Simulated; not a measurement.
Reactions of `CCCS`.

Calculated with an electronic-structure code (gas phase, PBE0-D4/def2-TZVP geometries, no zero-point term in ΔE). CBS: MP2 limit from def2 TZ/QZ plus the TZ coupled-cluster correction, frozen cores. This one scheme is used for every species. DFT in def2-TZVPP. B3LYP here is the variant with VWN-RPA as its local correlation; programs differ in this. For Br, Mg outer-core shells are correlated without core-valence functions, which leaves a few kJ/mol of doubt a bond. Scalar relativity is left out up to krypton. One conformer a species, not always the lowest.

| reaction | CCSD(T)/CBS(def2) (kJ/mol) |
| --- | --- |
| `CCCS` + `CCCCOC` → `CCCCOCCCC` + H₂S | -12 |
| `CCCS` + `[NH2][AlH2]` → `CC[NH][AlH2]` + CH₃SH | 40 |
| `CCCS` + `BN` → `BNCS` + `CC` | ? |
| `CCCS` + `F[SiH]1CN1` → `F[SiH]1CN1CS` + `CC` | 12 |
| `CCCS` + `COB(O)Br` → `COB(Br)OC` + `CCS` | ? |
| `CCCS` + CH₃OH → `OCCCS` + CH₄ | ? |
| `CCCS` + `OB(O)S` → `CCSB(O)O` + CH₃SH | 4 |
| `CCCS` + `[OH][Mg][Cl]` → `C[O][Mg][Cl]` + `CCS` | 60 |
| `CCCS` + NH₃ → `CCCN` + H₂S | 27 |

Q: Fill in the missing values. (An estimate is asked.)

A: Computed: `CCCS` + `BN` → `BNCS` + `CC`: +30.3 kJ/mol; `CCCS` + `COB(O)Br` → `COB(Br)OC` + `CCS`: +53.1 kJ/mol; `CCCS` + CH₃OH → `OCCCS` + CH₄: -18.1 kJ/mol.

Largest T1 diagnostic: 0.013, for `BNCS`.

Wall times of runs on species here: PBE0-D4/def2-TZVP vibrational analysis (18 runs), 1.7 s to 3.7 min each. They ran on 2 to 4 threads of various AMD EPYC, Arm Neoverse and Intel Xeon processors (where recorded), plus one NVIDIA H100 GPU for one of the runs. Some shared hosts and GPUs; development build.
